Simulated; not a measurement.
The geometry has Td symmetry (within 0.05 Å) and had no frequency check at the DFT level, so a distortion to lower symmetry isn't ruled out.

A geometry relaxed with PBE-D3(BJ)/def2-SVP run with an electronic-structure code, charge 0, multiplicity 1:

```xyz
26

H     -0.6313     0.6313    -2.4417
H     -0.6313    -2.4417     0.6313
H     -1.5336     1.5336     1.5336
H     -2.4417     0.6313    -0.6313
H      2.4417    -0.6313    -0.6313
C     -0.8920     0.8920     0.8920
C     -1.7792     0.0000     0.0000
H     -0.6312     2.4417    -0.6313
H      0.6312    -0.6313    -2.4417
H      0.6313     0.6313     2.4417
H     -2.4417    -0.6312     0.6313
H     -0.6313    -0.6313     2.4417
C      0.8920     0.8920    -0.8920
C      0.0000    -1.7792     0.0000
C      0.8920    -0.8920     0.8920
H     -1.5336    -1.5336    -1.5336
C      0.0000     0.0000    -1.7792
H      1.5336     1.5336    -1.5336
C      1.7792     0.0000     0.0000
H      2.4417     0.6312     0.6312
C     -0.8920    -0.8920    -0.8920
H      0.6312    -2.4417    -0.6313
H      1.5336    -1.5336     1.5336
H      0.6313     2.4417     0.6313
C      0.0000     1.7792     0.0000
C      0.0000     0.0000     1.7792
```

Question: Write the SMILES of this molecule.

Answer: Adamantane, C10H16: `C1C2CC3CC1CC(C2)C3`
